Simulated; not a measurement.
Correlation energies from several functionals, in hartree. Species: S+ [Ne] 3s2 3p3; Rf2+ [Rn] 5f14 7s2; Si4+ [Ne]; Lu+ [Xe] 4f14 6s2. Method: non-relativistic Kohn-Sham, r2SCAN, spin-polarised, spherical densities, point nucleus; meta-GGA in the generalised Kohn-Sham scheme; computed with a radial shooting solver on a logarithmic mesh with Libxc functionals. Every spin shell is full or empty, so the densities are truly spherical. Functionals are evaluated on that one density, not self-consistently.

| functional | S+ | Rf2+ | Si4+ | Lu+ |
|---|---|---|---|---|
| PW92 | -1.1570 | -11.119 | -0.87736 | -7.1838 |
| VWN5 | -1.1630 | -11.162 | -0.88189 | -7.2137 |
| Chachiyo | -1.1336 | -11.010 | -0.86258 | -7.1023 |
| PBEsol | -0.63620 | -7.4496 | -0.46068 | -4.6799 |
| P86 | -0.61574 | -7.4956 | -0.44533 | -4.6986 |
| AM05 | -1.0484 | -10.537 | -0.79235 | -6.7488 |
| OP (B88) | -0.56365 | -5.6227 | -0.43444 | -3.6780 |
| revTPSS | -0.56244 | -6.7401 | -0.40291 | -4.2077 |

Cost: 4 timed runs behind this took 0.07 to 0.25 s of wall time each, on one thread (processor not recorded).
